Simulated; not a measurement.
Values are calculated unless marked as measured or tabulated.
Species: Fl I. Configuration: [Rn] 5f14 6d10 7p2 7d2 (a chosen configuration; the ground configuration is not known).

Code: a radial shooting solver on a logarithmic mesh with Libxc functionals. Model: Dirac Kohn-Sham, B86b exchange with PBE correlation, spin-unpolarised, spherical densities, finite nucleus; open shells fill j = l - 1/2 first; Fermi nuclear charge, rms radius 6.1 fm (estimated from 0.836 A^(1/3) + 0.57 fm).

Energy parts (eV):
part                       energy
total                 -1353703.21
kinetic                1973418.97
electron-nucleus      -3785537.75
Hartree                 478332.80
exchange-correlation    -19917.22

Orbitals (lengths in bohr, moments of r in powers of bohr; <r^-3> diverges for s and p1/2; r(90%) holds 90 % of the orbital's charge):
\begin{tabular}{lrrrrrrr}
orbital & occ. & eigenvalue (eV) & <r^-3> & r(90%) & <r^4> & <r> & small-component weight \\ \hline
1s1/2 & 2 & -200942.8 & - & 0.0182 & 5.566e-08 & 0.009487 & 2.15e-01 \\
2s1/2 & 2 & -41195.72 & - & 0.0631 & 6.573e-06 & 0.03886 & 5.35e-02 \\
2p1/2 & 2 & -40244.45 & - & 0.0528 & 3.359e-06 & 0.02992 & 5.44e-02 \\
2p3/2 & 4 & -28229.38 & 79460 & 0.0713 & 0.00001081 & 0.04369 & 4.04e-02 \\
3s1/2 & 2 & -11090.03 & - & 0.154 & 0.0002384 & 0.1034 & 1.88e-02 \\
3p1/2 & 2 & -10601.77 & - & 0.146 & 0.0001900 & 0.09523 & 1.90e-02 \\
3p3/2 & 4 & -7688.231 & 21800 & 0.180 & 0.0004402 & 0.1198 & 1.48e-02 \\
3d3/2 & 4 & -6901.581 & 3954 & 0.159 & 0.0002636 & 0.1020 & 1.47e-02 \\
3d5/2 & 6 & -6415.717 & 2586 & 0.167 & 0.0003246 & 0.1085 & 1.39e-02 \\
4s1/2 & 2 & -3202.254 & - & 0.319 & 0.004467 & 0.2219 & 7.37e-03 \\
4p1/2 & 2 & -2958.003 & - & 0.316 & 0.004261 & 0.2170 & 7.32e-03 \\
4p3/2 & 4 & -2123.230 & 6447 & 0.377 & 0.008737 & 0.2615 & 5.71e-03 \\
4d3/2 & 4 & -1739.093 & 1148 & 0.373 & 0.008215 & 0.2527 & 5.48e-03 \\
4d5/2 & 6 & -1607.037 & 722.6 & 0.389 & 0.009727 & 0.2643 & 5.15e-03 \\
4f5/2 & 6 & -1103.677 & 197.8 & 0.370 & 0.007840 & 0.2434 & 4.80e-03 \\
4f7/2 & 8 & -1064.603 & 178.4 & 0.377 & 0.008479 & 0.2488 & 4.66e-03 \\
5s1/2 & 2 & -852.0673 & - & 0.616 & 0.06395 & 0.4379 & 2.82e-03 \\
5p1/2 & 2 & -741.0941 & - & 0.629 & 0.06902 & 0.4437 & 2.72e-03 \\
5p3/2 & 4 & -499.2826 & 1861 & 0.750 & 0.1398 & 0.5302 & 2.06e-03 \\
5d3/2 & 4 & -336.5379 & 301.5 & 0.803 & 0.1817 & 0.5583 & 1.82e-03 \\
5d5/2 & 6 & -302.7355 & 185.6 & 0.840 & 0.2168 & 0.5836 & 1.69e-03 \\
5f5/2 & 6 & -109.7442 & 38.57 & 0.999 & 0.4342 & 0.6665 & 1.26e-03 \\
5f7/2 & 8 & -102.3728 & 34.19 & 1.02 & 0.4785 & 0.6823 & 1.21e-03 \\
6s1/2 & 2 & -169.2664 & - & 1.24 & 1.066 & 0.8862 & 8.64e-04 \\
6p1/2 & 2 & -128.1323 & - & 1.33 & 1.387 & 0.9399 & 7.69e-04 \\
6p3/2 & 4 & -75.5685 & 378.0 & 1.66 & 3.314 & 1.164 & 5.10e-04 \\
6d3/2 & 4 & -27.8821 & 41.41 & 2.15 & 9.441 & 1.462 & 3.19e-04 \\
6d5/2 & 6 & -23.4139 & 23.92 & 2.31 & 12.49 & 1.561 & 2.79e-04 \\
7p1/2 & 2 & -12.9252 & - & 3.58 & 71.95 & 2.457 & 1.12e-04 \\
7p3/2 & 0 & -7.1121 & 37.73 & 4.84 & 236.6 & 3.274 & 6.14e-05 \\
7d3/2 & 2 & -1.1910 & 1.115 & 9.93 & 4134 & 6.531 & 1.23e-05 \\
7d5/2 & 0 & -1.0707 & 0.6549 & 10.4 & 5049 & 6.901 & 1.09e-05 \\
\end{tabular}

The highest occupied level is 7d3/2 at -1.191 eV. The configuration is held as typed, so some empty levels lie below it. The electron density at the nucleus is 4.197e+07 e/bohr^3.

Time and hardware: the calculation behind this took 0.25 s (wall time) on one thread (processor not recorded).
